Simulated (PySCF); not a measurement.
**[Mn(NCS)4]2-: what the settings change**

[Mn(NCS)4]2- holds Mn(II), d5, at total charge -2. The structure is a PBE0-D3(BJ)/def2-SVP, IEF-PCM water geometry optimised for multiplicity 6; coordination tetrahedral, point group C1, metal–donor distances 2.06 Å.

```
13

Mn    0.000    0.000    0.000
N     1.192    1.186    1.186
C     1.869    1.865    1.876
S     2.797    2.797    2.821
N     1.185   -1.187   -1.194
C     1.865   -1.867   -1.881
S     2.797   -2.798   -2.823
N    -1.192   -1.191    1.182
C    -1.895   -1.851    1.865
S    -2.859   -2.756    2.801
N    -1.190    1.179   -1.196
C    -1.870    1.878   -1.863
S    -2.803    2.832   -2.780
```

Method (PySCF 2.14, density fitting): CASSCF(5,5) with orbitals averaged over all microstates of the shell, strongly contracted NEVPT2 on the averaged canonical orbitals; basis x2c-TZVPall on the metal, x2c-SVPall elsewhere; spin-free X2C; IEF-PCM water; spin-orbit coupling by state interaction with the mean-field operator over all roots.

Base run: NEVPT2 ground state 6A1-like, next 4T1-like at 23773, then 4T1-like at 23811 cm⁻¹, 10Dq(CASSCF) 4162, B(CASSCF) 1023, ζ 302 cm⁻¹, g 2.002 2.002 2.002, μeff(300 K) 5.92 μB.

(1) What happens with orbitals averaged over the highest spin alone?

Answers

(1) NEVPT2 ground state 6A1-like, next 4T1-like at 24282, then 4T1-like at 24318 cm⁻¹, 10Dq(CASSCF) 4133, B(CASSCF) 1070, ζ 313 cm⁻¹, g 2.002 2.002 2.002, μeff(300 K) 5.92 μB.

Of two timed runs behind this (inputs of 13 atoms), the shorter needed 54 s of wall time and the longer 55 s, on one thread of Arm Neoverse V1. The hosts were shared with other jobs, which can slow a run.
